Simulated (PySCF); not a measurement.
BF3H3N, neutral, multiplicity 1.

```xyz
8

B      0.0000     0.0000     0.2141
F      1.1486     0.6631     0.5412
F      0.0000    -1.3263     0.5412
F     -1.1486     0.6631     0.5412
N      0.0000     0.0000    -1.4624
H     -0.8293    -0.4788    -1.8154
H      0.8293    -0.4788    -1.8154
H      0.0000     0.9576    -1.8154
```
Charge 0, spin multiplicity 1.

Coordinates come from a PBE0-D3(BJ)/def2-SVP optimisation. The isomer is the one that the SMILES or the coordinates give; other isomers of the formula were not compared.

Computed with PBE/pcSseg-1 (PySCF). Non-relativistic, no solvent.

Computed absolute GIAO shielding of each atom: isotropic value and principal components (ppm):
```json
[
 {"atom": "B1", "σ(iso)": "96.9", "σ11": "82.2", "σ22": "104.2", "σ33": "104.2", "span": "22.0"},
 {"atom": "F2", "σ(iso)": "325.3", "σ11": "294.5", "σ22": "313.4", "σ33": "367.9", "span": "73.4"},
 {"atom": "F3", "σ(iso)": "325.3", "σ11": "294.5", "σ22": "313.4", "σ33": "367.9", "span": "73.4"},
 {"atom": "F4", "σ(iso)": "325.3", "σ11": "294.5", "σ22": "313.4", "σ33": "367.9", "span": "73.4"},
 {"atom": "N5", "σ(iso)": "205.3", "σ11": "198.1", "σ22": "198.1", "σ33": "219.8", "span": "21.7"},
 {"atom": "H6", "σ(iso)": "29.1", "σ11": "24.3", "σ22": "25.5", "σ33": "37.4", "span": "13.0"},
 {"atom": "H7", "σ(iso)": "29.1", "σ11": "24.3", "σ22": "25.5", "σ33": "37.4", "span": "13.0"},
 {"atom": "H8", "σ(iso)": "29.1", "σ11": "24.3", "σ22": "25.5", "σ33": "37.4", "span": "13.0"}
]
```
